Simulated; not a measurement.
A series at Hf: from `[CH3][Hf]([CH3])([CH3])[F]`, ligands are replaced one by one, each step taking up H–F and setting free CH₄; n counts the steps. PBE0-D4/def2-TZVP geometries.

```json
{"n": "0", "molecule": "`[CH3][Hf]([CH3])([CH3])[F]`", "zero-point energy, PBE0-D4/def2-TZVP (kJ/mol)": "271.6"}
{"n": "1", "molecule": "`[CH3][Hf]([CH3])([F])[F]`", "zero-point energy, PBE0-D4/def2-TZVP (kJ/mol)": "?"}
{"n": "2", "molecule": "`[CH3][Hf]([F])([F])[F]`", "zero-point energy, PBE0-D4/def2-TZVP (kJ/mol)": "105.7"}
{"n": "3", "molecule": "`[F][Hf]([F])([F])[F]`", "zero-point energy, PBE0-D4/def2-TZVP (kJ/mol)": "20.8"}
```

**Question.** By hand: fit a straight line y = ȳ + b (n − n̄) to the 3 given rows and predict n = 1.

**Answer.** n̄ = 1.667, ȳ = 132.70; Σ(n − n̄)(y − ȳ) = -389.70, Σ(n − n̄)² = 4.667, so b = -83.50 kJ/mol a step. Prediction: 132.70 + (-83.50) × (-0.667) = 188.4 kJ/mol.

**Question.** By hand: compare with the computed value, 188.9 kJ/mol, and give the steps along the whole series.

**Answer.** The line misses by 0.5 kJ/mol (computed minus predicted). Steps: -82.7, -83.2, -84.9 kJ/mol.

The steps differ by at most 2.2 kJ/mol, 2.6 % of a mean step, so the ligands' effects nearly add and a line is close. The miss is 0.2 % of the series' range.

Wall times of runs on species here (5 to 14 atoms): PBE0-D4/def2-TZVP relaxation (4 runs), 6 s to 1.9 min each; PBE0-D4/def2-TZVP vibrational analysis (4 runs), 38 s to 2.1 min each. They ran on 4 threads of AMD EPYC 9R45 or Arm Neoverse V2. The hosts were shared with other jobs. The program was a development build.
